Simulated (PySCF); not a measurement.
Correlation energy of Rn (radon, neutral)

[Rn], closed-shell 1S. Calculation: PySCF 2.14, in aug-cc-pwCVTZ-DK3 with one added diffuse shell each of s, d, f type (12s10p9d6f1g, 138 functions); scalar relativity by spin-free X2C-1e. Frozen: [Xe] 4f14 5d10; 8 electrons correlated.

MP2 pair energies summed by pair of shells (mhartree):

| pair | energy | share (%) |
| --- | --- | --- |
| 6p-6p | -98.13 | 71.1 |
| 6s-6p | -33.90 | 24.6 |
| 6s-6s | -5.90 | 4.3 |

Total MP2 correlation energy: -137.93 mhartree.

Same-spin part -32.63 and opposite-spin part -105.30 mhartree; SCS-MP2 scales them by 1/3 and 6/5 to -137.23 mhartree.
